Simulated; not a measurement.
Reactions of `C#CBN`.

Isolated molecules relaxed with PBE0-D4/def2-TZVP; ΔE leaves out vibrations. CCSD(T)/CBS is the MP2 limit (def2-TZVPP, def2-QZVPP) plus CCSD(T) − MP2 in def2-TZVPP, frozen cores. This one scheme is used for every species. Double bonds are as drawn, so ΔE can hold a change between cis and trans. DFT in def2-TZVPP. B3LYP here is the variant with VWN-RPA as its local correlation; programs differ in this. Elements past krypton have def2 core potentials. For Ge, Se, Y outer-core shells are correlated without core-valence functions, which leaves a few kJ/mol of doubt a bond. Scalar relativity is left out up to krypton. One conformer a species, not always the lowest. Close contacts that the SMILES don't draw, and that count in the energies: Se···B 2.28 Å in `C#CB[SiH2][SeH]`.

| reaction | B3LYP-D4 (eV) | ωB97M-V (eV) |
| --- | --- | --- |
| `C#CBN` + `N=C(O)[SiH2][SeH]` → `C#CB[SiH2][SeH]` + `N=C(N)O` | 1.51 | 1.48 |
| `C#CBN` + `[F][Y]([F])[F]` → `C#CBF` + `[NH2][Y]([F])[F]` | 1.35 | 1.35 |
| `C#CBN` + `C[SiH3]` → `C#CB[SiH2]C` + NH₃ | 1.62 | 1.67 |
| `C#CBN` + `OCF` → `NBOCF` + acetylene | -0.62 | -0.66 |
| `C#CBN` + `N=COCN` → `NBCN` + `C#COC=N` | 1.01 | 1.00 |
| `C#CBN` + `[BH2][GeH2][O]C` → `[BH2][GeH2][BH]N` + `C#COC` | 1.56 | 1.57 |
| `C#CBN` + `B[CH2][AlH][CH3]` → `[CH3][AlH][BH]N` + `BCC#C` | 1.57 | 1.59 |
| `C#CBN` + `BCOC` → `BCBN` + `C#COC` | 0.34 | 0.32 |
| `C#CBN` + `PS` → `NBPS` + acetylene | 0.53 | 0.50 |
| `C#CBN` + `C#C/N=C/O` → `NB/N=C/O` + `C#CC#C` | -0.70 | -0.67 |

Give the CCSD(T)/CBS values in the same order. (Best estimate.)

The program gave: 1.51, 1.34, 1.60, -0.64, 1.04, 1.62, 1.57, 0.38, 0.46, -0.72 eV.

Largest T1 diagnostic: 0.015, for `C#C/N=C/O`.

Wall times of runs on species here (4 to 12 atoms): PBE0-D4/def2-TZVPP single point (29 runs), 0.4 to 6 s each; wB97M-V/def2-TZVPP single point (29 runs), 1.1 to 24 s each; PBE0-D4/def2-TZVP relaxation (29 runs), 2.4 s to 2.1 min each; CCSD(T)/def2-TZVPP single point (29 runs), 1.1 s to 11 min each. They ran on 2 to 4 threads of various AMD EPYC, Arm Neoverse and Intel Xeon processors (where recorded). Some hosts were shared with other jobs. The program was a development build.
